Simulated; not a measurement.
The gradient vanishes at this geometry of [BaH3]− (point group D3h).

```xyz
4

Ba     0.0000     0.0000     0.0000
H      2.4778     0.0000     0.0000
H     -1.2389     2.1458     0.0000
H     -1.2389    -2.1458     0.0000
```
Charge -1, spin multiplicity 1.

### Question
Is this stationary point a minimum or a saddle point for MP2/def2-TZVPD with def2 ECPs, restricted, no frozen orbitals? Give the evidence from the Hessian.

### Answer
Minimum. Modes (cm⁻¹): 209, 358, 358, 850, 850, 965.
